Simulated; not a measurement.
**Nudged elastic band run: CH₂BOSi, charge -1**

Input file:

```yaml
crystal:
  periodic: [false, false, false]
  atoms:
    - { symbol: O, position_ang: [-1.128132, -2.456471, 0.101211] }
    - { symbol: Si, position_ang: [-0.608497, -0.966866, 0.017563] }
    - { symbol: C, position_ang: [0.84136, 0.080674, 0.106315] }
    - { symbol: B, position_ang: [-0.377372, 0.930294, -0.148156] }
    - { symbol: H, position_ang: [1.92423, 0.298442, 0.230953] }
    - { symbol: H, position_ang: [-0.651589, 2.113926, -0.307886] }
total_charge: -1
basis:
  gaussian: { orbitals: def2-SVP }
hamiltonian:
  xc: blyp
  dispersion: d4
neb:
  order_check: false
  images: 9
  f_tol: 0.05
  max_iterations: 58
  final_atoms:
    - { symbol: O, position_ang: [-1.13079883, -1.96317316, 0.04984349] }
    - { symbol: Si, position_ang: [-0.71978367, -0.44632373, -0.05163293] }
    - { symbol: C, position_ang: [0.87532884, 0.34942702, 0.0828478] }
    - { symbol: B, position_ang: [1.04918035, 1.80251618, -0.04422593] }
    - { symbol: H, position_ang: [1.75842568, -0.29526891, 0.26990025] }
    - { symbol: H, position_ang: [-1.83235237, 0.55282161, -0.30673268] }
  initial_path:
    images:
      - { positions_ang: [[-1.128132, -2.456471, 0.101211], [-0.608497, -0.966866, 0.017563], [0.84136, 0.080674, 0.106315], [-0.377372, 0.930294, -0.148156], [1.92423, 0.298442, 0.230953], [-0.651589, 2.113926, -0.307886]] }
      - { positions_ang: [[-1.16619152, -2.3356974, 0.08349075], [-0.60449693, -0.87120107, 0.00809996], [0.89608131, 0.10116466, 0.1116203], [-0.27358468, 0.99483314, -0.14033232], [1.97639053, 0.23553428, 0.24453271], [-0.82819871, 1.87536539, -0.3074114]] }
      - { positions_ang: [[-1.20425104, -2.21492379, 0.06577049], [-0.60049685, -0.77553614, -0.00136307], [0.95080263, 0.12165533, 0.1169256], [-0.16979737, 1.05937227, -0.13250865], [2.02855106, 0.17262655, 0.25811242], [-1.00480842, 1.63680477, -0.30693679]] }
      - { positions_ang: [[-1.24231056, -2.09415019, 0.04805024], [-0.59649678, -0.67987121, -0.01082611], [1.00552394, 0.14214599, 0.1222309], [-0.06601005, 1.12391141, -0.12468497], [2.08071159, 0.10971883, 0.27169213], [-1.18141813, 1.39824416, -0.30646219]] }
      - { positions_ang: [[-1.28037009, -1.97337658, 0.03032998], [-0.59249671, -0.58420627, -0.02028914], [1.06024526, 0.16263666, 0.1275362], [0.03777727, 1.18845054, -0.11686129], [2.13287211, 0.04681111, 0.28527184], [-1.35802785, 1.15968355, -0.30598758]] }
      - { positions_ang: [[-1.31842961, -1.85260298, 0.01260973], [-0.58849663, -0.48854134, -0.02975218], [1.11496657, 0.18312732, 0.1328415], [0.14156459, 1.25298968, -0.10903762], [2.18503264, -0.01609662, 0.29885155], [-1.53463756, 0.92112294, -0.30551298]] }
      - { positions_ang: [[-1.28090345, -1.87471701, 0.02005648], [-0.61475404, -0.48009782, -0.03412833], [1.06703902, 0.21638726, 0.12284276], [0.32308774, 1.36289498, -0.09607528], [2.09971125, -0.07193108, 0.29306129], [-1.59418052, 0.84746267, -0.30575692]] }
      - { positions_ang: [[-1.2433773, -1.89683105, 0.02750323], [-0.64101145, -0.4716543, -0.03850448], [1.01911148, 0.2496472, 0.11284402], [0.50461089, 1.47280028, -0.08311294], [2.01438986, -0.12776553, 0.28727103], [-1.65372348, 0.7738024, -0.30600086]] }
      - { positions_ang: [[-1.20585114, -1.91894509, 0.03494999], [-0.66726886, -0.46321078, -0.04288063], [0.97118393, 0.28290714, 0.10284528], [0.68613405, 1.58270558, -0.0701506], [1.92906847, -0.18359999, 0.28148077], [-1.71326644, 0.70014214, -0.3062448]] }
      - { positions_ang: [[-1.16832499, -1.94105913, 0.04239674], [-0.69352626, -0.45476726, -0.04725678], [0.92325638, 0.31616708, 0.09284654], [0.8676572, 1.69261088, -0.05718827], [1.84374707, -0.23943445, 0.27569051], [-1.77280941, 0.62648187, -0.30648874]] }
      - { positions_ang: [[-1.13079883, -1.96317316, 0.04984349], [-0.71978367, -0.44632373, -0.05163293], [0.87532884, 0.34942702, 0.0828478], [1.04918035, 1.80251618, -0.04422593], [1.75842568, -0.29526891, 0.26990025], [-1.83235237, 0.55282161, -0.30673268]] }
```

Run as:

```bash
$ dft run input.yaml --threads 1 --pin off --max-ram 2048MiB --backend cpu --events-out ev --progress --plain --runs-dir out
```

Output, in part (warnings, iteration lines, the closing report on the highest movable image, with atoms numbered from 0):

```
NEB end point (image 0): max|allowed force component| = 7.142e-3 eV/Å (the criterion of neb.relax_end_points is 1.000e-2)
NEB end point (image 10): max|allowed force component| = 1.401e-2 eV/Å (the criterion of neb.relax_end_points is 1.000e-2)
NEB iter   1: max|band force component| = 6.213e0 eV/Å  barrier→ = 3.7538 eV  barrier← = 2.6013 eV  Δτ_max = 0.2000 Å  (378 SCF iters)
NEB iter   2: max|band force component| = 3.065e0 eV/Å  barrier→ = 2.3445 eV  barrier← = 1.1919 eV  Δτ_max = 0.2000 Å  (293 SCF iters)
NEB iter   3: max|band force component| = 1.257e0 eV/Å  barrier→ = 1.9582 eV  barrier← = 0.8057 eV  Δτ_max = 0.1561 Å  (287 SCF iters)
NEB iter   4: max|band force component| = 7.108e-1 eV/Å  barrier→ = 1.9286 eV  barrier← = 0.7761 eV  Δτ_max = 0.0374 Å  (273 SCF iters)
NEB iter   5: max|band force component| = 2.533e-1 eV/Å  barrier→ = 1.9150 eV  barrier← = 0.7625 eV  CI = image 5  Δτ_max = 0.0522 Å  (291 SCF iters)
NEB iter   6: max|band force component| = 1.277e-1 eV/Å  barrier→ = 1.9134 eV  barrier← = 0.7609 eV  CI = image 5  Δτ_max = 0.0128 Å  (288 SCF iters)
NEB iter   7: max|band force component| = 4.452e-2 eV/Å  barrier→ = 1.9125 eV  barrier← = 0.7600 eV  CI = image 5  Δτ_max = 0.0000 Å  (546 SCF iters)
Total energy: -11662.11599518 eV, -428.5748579568 hartree
Atom 0 at    -1.329333    -2.091017     0.035196 Å, force    -0.004295     0.011725    -0.001687 eV/Å
Atom 1 at    -0.596801    -0.686392    -0.009923 Å, force     0.039464     0.006800     0.003714 eV/Å
Atom 2 at     0.933461     0.139039     0.112952 Å, force    -0.010889    -0.013229    -0.000908 eV/Å
Atom 3 at     0.125241     1.412784    -0.128656 Å, force     0.005206    -0.036307     0.002343 eV/Å
Atom 4 at     2.022216     0.077100     0.267100 Å, force    -0.000202     0.008322     0.000673 eV/Å
Atom 5 at    -1.154785     1.148486    -0.276668 Å, force    -0.029284     0.022690    -0.004134 eV/Å
Dipole moment:     0.055521    -0.544409     0.063802 e Å
```

The forces met the threshold. A vibrational analysis at the climbing image gives one clearly imaginary mode, 647i cm⁻¹: a first-order saddle point. The orbitals stay closed-shell, which can raise the energy where a bond breaks towards radicals; this wasn't checked here. Limits of this set-up: an anion without diffuse functions, the dipole of an ion depends on the origin.

Final band (atoms are numbered from 1 in the order of the input):

```csv
image,path coordinate (Å),energy (kcal/mol),Si2–B4 (Å),B4–H6 (Å),Si2–H6 (Å)
0,0.00,0.0,1.92,1.23,3.10
1,0.31,3.1,1.89,1.21,2.96
2,0.62,13.6,1.90,1.19,2.73
3,0.93,30.3,2.00,1.18,2.47
4,1.24,41.2,2.14,1.22,2.22
5,1.55,44.1,2.22,1.32,1.94
6,1.88,42.2,2.30,1.57,1.67
7,2.20,37.2,2.44,2.00,1.55
8,2.52,31.4,2.57,2.41,1.51
9,2.84,27.8,2.71,2.79,1.51
10,3.16,26.6,2.86,3.15,1.52
```

Run time: 99 s on 1 thread of Arm Neoverse V2, on a shared host, peak memory 0.12 GiB.
